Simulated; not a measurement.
```yaml
crystal:
  periodic: [false, false, false]
  atoms:
    - {symbol: Ge, position_ang: [1.251973, 1.147162, 0.015345]}
    - {symbol: Ge, position_ang: [-1.251021, -1.148050, 0.022841]}
    - {symbol: Ge, position_ang: [0.046835, -0.044777, 1.950512]}
    - {symbol: Ge, position_ang: [-1.323304, 1.443622, 0.139652]}
    - {symbol: Ge, position_ang: [1.326962, -1.446993, 0.009624]}
    - {symbol: Sn, position_ang: [-0.051446, 0.049036, -2.137983]}
basis:
  gaussian: {orbitals: def2-TZVPD, initial_orbitals: start.molden}
total_charge: -1
magnetization: {spin_polarized: true, initial_magnetization: 1}
hamiltonian: {xc: pbe0, dispersion: d4}
scf: {omitted_lower_state_checks: [starts]}
output: {orbitals: {seedname: orbitals}}
```

The file start.molden holds the orbitals of an earlier run on this structure, at another level or in another basis.

```sh
$ dft run in.yaml --threads 4 --pin off --events-out ev --progress --plain --max-ram 4787MiB
```

Problem. Does this run fit into the memory that it is given?

Solution. No. It has 326 basis functions, and the program plans for 6 GiB where 5 GiB are given.

Timing: the PBE0-D4/def2-TZVPD single point behind this (6 atoms in its input) lasted 9 s of wall time on 4 threads of Intel Xeon at 2.5 GHz. The host was shared, so the time is rough. The program was a development build.
